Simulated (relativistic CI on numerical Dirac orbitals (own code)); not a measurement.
Line list: Electric-dipole lines, Th LXVI

Calculated at this level of theory: Dirac-Coulomb-Breit CI, separate exchange-only KLI orbitals for each configuration, model QED (radiative potential, 1s self-energy scaled to tabulated hydrogen-like ionisation energies), unscaled Slater integrals (own radial code, finite nucleus).

Configuration list (outside the closed core [Ne]): 3s²3p⁶3d⁷, 3s²3p⁵3d⁸, 3s²3p⁴3d⁹, 3s3p⁶3d⁸, 3p⁶3d⁹, 3s3p⁵3d⁹, 3s²3p⁶3d⁶4s, 3s²3p⁶3d⁶4p, 3s²3p⁴3d⁸4s, 3s²3p⁶3d⁶4d, 3s²3p⁴3d⁸4p, 3s²3p⁵3d⁷4s, 3s²3p⁶3d⁶4f, 3s²3p⁴3d⁸4d, 3s²3p⁵3d⁷4p, 3s3p⁵3d⁸4s, 3s²3p⁶3d⁵4s², 3s3p⁵3d⁸4p, 3s²3p⁵3d⁷4d, 3s²3p⁶3d⁵4s4p, 3s3p⁶3d⁷4s, 3s3p⁵3d⁸4d, 3s²3p⁵3d⁷4f, 3p⁶3d⁸4s, 3s²3p⁶3d⁶5s, 3s²3p⁶3d⁵4s4d, 3s²3p⁶3d⁶5p, 3s²3p⁵3d⁶4s², 3s3p⁶3d⁷4p, 3p⁶3d⁸4p, 3s²3p⁶3d⁶5d, 3s²3p⁶3d⁶5f, 3s3p⁶3d⁶4s², 3s²3p⁵3d⁷5s. Levels of other configurations are missing.

| λ vac (Å) | Lower | Upper | A (s⁻¹) | gf | Branching (%) |
| --- | --- | --- | --- | --- | --- |
| 3.6345 | 3s²3p⁶3d⁷ ⁴F9/2 [1] | 3s²3p⁵3d⁷4s ⁴F°9/2 [309] | 2.31e+13 | 4.58e-01 | 79.1 |
| 3.6902 | 3s²3p⁶3d⁷ ⁴F7/2 [4] | 3s²3p⁵3d⁷4s ⁴G°9/2 [366] | 3.36e+13 | 6.87e-01 | 87.9 |
| 3.6915 | 3s²3p⁶3d⁷ ⁴F9/2 [5] | 3s²3p⁵3d⁷4s ⁴G°11/2 [369] | 4.28e+13 | 1.05e+00 | 90.5 |
| 3.6954 | 3s²3p⁶3d⁷ ⁴F9/2 [1] | 3s²3p⁵3d⁷4s ⁴G°11/2 [254] | 4.27e+13 | 1.05e+00 | 99.3 |
| 3.8711 | 3s²3p⁶3d⁷ ⁴F9/2 [1] | 3s²3p⁶3d⁶4p ⁴D°7/2 [208] | 2.47e+13 | 4.45e-01 | 68.3 |
| 3.8764 | 3s²3p⁶3d⁷ ⁴F9/2 [1] | 3s²3p⁶3d⁶4p ⁴F°9/2 [206] | 2.17e+13 | 4.90e-01 | 90.5 |
| 3.8814 | 3s²3p⁶3d⁷ ²H11/2 [9] | 3s²3p⁶3d⁶4p ²H°11/2 [282] | 3.24e+13 | 8.79e-01 | 83.6 |
| 4.0371 | 3s²3p⁶3d⁷ ⁴F9/2 [1] | 3s²3p⁶3d⁶4p ²H°11/2 [165] | 2.53e+13 | 7.41e-01 | 99.6 |
| 4.0394 | 3s²3p⁶3d⁷ ⁴F9/2 [1] | 3s²3p⁶3d⁶4p ⁴F°9/2 [164] | 2.04e+13 | 4.98e-01 | 99.5 |
| 9.2114 | 3s²3p⁶3d⁷ ²H9/2 [15] | 3s²3p⁵3d⁸ ²F°7/2 [71] | 1.71e+13 | 1.74e+00 | 56.9 |
| 9.2847 | 3s²3p⁶3d⁷ ²G7/2 [17] | 3s²3p⁵3d⁸ ²D°5/2 [70] | 1.52e+13 | 1.18e+00 | 51.9 |
| 9.2947 | 3s²3p⁶3d⁷ ⁴F9/2 [5] | 3s²3p⁵3d⁸ ²G°9/2 [60] | 7.31e+12 | 9.47e-01 | 26.6 |
| 9.3284 | 3s²3p⁶3d⁷ ⁴F7/2 [4] | 3s²3p⁵3d⁸ ⁴D°7/2 [59] | 6.91e+12 | 7.22e-01 | 28.0 |
| 9.3629 | 3s²3p⁵3d⁸ ²H°11/2 [35] | 3s²3p⁴3d⁹ ²G9/2 [90] | 2.32e+13 | 3.05e+00 | 69.7 |
| 9.3684 | 3s²3p⁶3d⁷ ²H11/2 [9] | 3s²3p⁵3d⁸ ²G°9/2 [60] | 1.78e+13 | 2.35e+00 | 64.9 |
| 9.3764 | 3s²3p⁶3d⁷ ²F7/2 [10] | 3s²3p⁵3d⁸ ²F°5/2 [63] | 1.44e+13 | 1.14e+00 | 53.7 |
| 9.3819 | 3s²3p⁶3d⁷ ⁴F9/2 [5] | 3s²3p⁵3d⁸ ⁴D°7/2 [59] | 7.12e+12 | 7.52e-01 | 28.8 |
| 9.4468 | 3s²3p⁶3d⁷ ⁴P5/2 [7] | 3s²3p⁵3d⁸ ⁴D°7/2 [59] | 8.26e+12 | 8.84e-01 | 33.4 |
| 9.4688 | 3s²3p⁶3d⁷ ²H9/2 [15] | 3s²3p⁵3d⁸ ²H°9/2 [69] | 9.75e+12 | 1.31e+00 | 82.6 |
| 10.423 | 3s²3p⁵3d⁸ ⁴G°11/2 [20] | 3s3p⁶3d⁸ ⁴F9/2 [73] | 1.58e+13 | 2.57e+00 | 63.1 |
| 10.462 | 3s²3p⁵3d⁸ ⁴G°9/2 [29] | 3s3p⁶3d⁸ ⁴F7/2 [81] | 1.34e+13 | 1.76e+00 | 59.6 |
| 18.284 | 3s²3p⁶3d⁷ ⁴F9/2 [1] | 3s²3p⁵3d⁸ ⁴D°7/2 [25] | 4.45e+12 | 1.79e+00 | 89.6 |
| 18.433 | 3s²3p⁶3d⁷ ⁴F7/2 [4] | 3s²3p⁵3d⁸ ⁴D°5/2 [37] | 2.29e+12 | 7.00e-01 | 60.8 |
| 18.502 | 3s²3p⁶3d⁷ ⁴F9/2 [5] | 3s²3p⁵3d⁸ ²G°7/2 [38] | 3.65e+12 | 1.50e+00 | 81.3 |
| 18.626 | 3s²3p⁶3d⁷ ²D5/2 [3] | 3s²3p⁵3d⁸ ²P°3/2 [28] | 3.25e+12 | 6.77e-01 | 70.7 |
| 18.692 | 3s²3p⁶3d⁷ ²H11/2 [9] | 3s²3p⁵3d⁸ ²G°9/2 [40] | 3.46e+12 | 1.81e+00 | 82.8 |
| 18.694 | 3s²3p⁶3d⁷ ⁴P5/2 [7] | 3s²3p⁵3d⁸ ⁴S°3/2 [39] | 3.63e+12 | 7.61e-01 | 86.0 |
| 18.796 | 3s²3p⁵3d⁸ ⁴D°7/2 [25] | 3s²3p⁴3d⁹ ²D5/2 [54] | 5.37e+12 | 1.71e+00 | 65.5 |
| 18.962 | 3s²3p⁶3d⁷ ²D5/2 [3] | 3s²3p⁵3d⁸ ²D°5/2 [27] | 2.26e+12 | 7.32e-01 | 83.4 |
| 19.252 | 3s²3p⁶3d⁷ ⁴F9/2 [1] | 3s²3p⁵3d⁸ ⁴F°9/2 [23] | 2.22e+12 | 1.23e+00 | 96.5 |

Terms are leading LS components. Brackets give the number of a level in order of energy, since labels repeat. The list gives strong lines, with weight on those to low levels, without lines whose two gauges differ by over a factor of 2.5, among the lowest 400 of 9870 levels, so that lines to higher ones, which can be the strongest, are missing. Levels whose partners in the same complex of configurations lie outside the list can be far off, and so can their lines. Rates are taken at the computed energies, electric ones in the length gauge.

At this charge energies of transitions that change n are usually good to better than 1 %, and those within a shell (Δn = 0) to a few per cent.

LS names give the leading component of a level, which can be under half, so a name can repeat, a term be missing and a line seem to break the LS rules.

The run behind this needed 11 s of wall time on one thread (processor not recorded).
